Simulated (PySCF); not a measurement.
Lowest triplet excitation (TDA) (eV) of eight silicon and germanium compounds: TDA-PBE beside TDA-B3LYP, computed with PySCF for isolated molecules in the bases named; differences from unrounded values. The eight are the first of their class met in an unordered collection, after screening for sound electronic states; none was chosen by its value. Each molecule has one DFT geometry for both levels.

```tsv
molecule	basis	TDA-B3LYP	TDA-PBE	difference
C₂H₆ClFSi₂, SMILES C=C(F)[Si@H]([SiH3])Cl	def2-SVPD	4.18	4.17	-0.01
C2H10O2Si2, SMILES CC([SiH2]O)[SiH2]O	def2-SVPD	6.15	5.52	-0.63
C₅H₁₀Si, SMILES C=C[SiH2]/C=C/C	def2-SVPD	4.18	4.17	-0.02
C2H4ClFSi, SMILES C=C[Si@H](F)Cl	def2-SVPD	4.23	4.28	0.05
C4H5NSi, SMILES N#CC1=CC[SiH2]1	def2-SVPD	3.60	3.58	-0.02
Ge(H)(Br)(NH2)2 (BrGeH5N2), SMILES [Br][GeH]([NH2])[NH2]	def2-SVPD	5.56	5.12	-0.44
Si(H)(PH2)3 (H₇P₃Si), SMILES P[SiH](P)P	def2-SVPD	5.00	4.73	-0.26
CH₆ClFSi₃, SMILES F[Si@@]1(C[SiH2][SiH2]1)Cl	def2-SVPD	4.58	4.29	-0.29
```

TDA-PBE lies below TDA-B3LYP in 7 and above it in 1 of the eight; the mean signed difference is -0.20 and the largest -0.63 eV.
